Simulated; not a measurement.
Polarisability of the tantalum ion Ta3+, [Xe] 4f14 5d2, at imaginary frequency. Calculated with a radial shooting solver on a logarithmic mesh with Libxc functionals: scalar-relativistic Kohn-Sham, PBE, spin-polarised, spherical densities, finite nucleus; open shells are filled with parallel spins first (spin-orbit coupling, left out, can overturn this in heavy ions); Fermi nuclear charge, rms radius 5.3507 fm. Response by self-consistent Sternheimer equations with the Hartree and adiabatic LDA kernel, the relativistic mass of each level held fixed and spin-orbit coupling left out.

| w (hartree) | alpha1(iw) (bohr^3) |
|---|---|
| 0.00266 | 7.551 |
| 0.0143 | 7.546 |
| 0.0360 | 7.517 |
| 0.0697 | 7.427 |
| 0.118 | 7.215 |
| 0.186 | 6.815 |
| 0.280 | 6.198 |
| 0.413 | 5.406 |
| 0.605 | 4.512 |
| 0.892 | 3.562 |
| 1.35 | 2.587 |
| 2.12 | 1.653 |
| 3.59 | 0.8788 |
| 6.94 | 0.3623 |
| 17.5 | 0.09283 |

Static values: alpha1 = 7.552 bohr^3 (1.119 angstrom^3; uncoupled 10.96). C6 = 37.24, triple-dipole C9 = 181.3 atomic units. One-pole (London) frequency 4 C6 / (3 alpha1^2) = 0.871 hartree, against 1.097 for minus the highest occupied eigenvalue.

Run time: the run behind this took 1.4 s of wall time on one thread (processor not recorded).
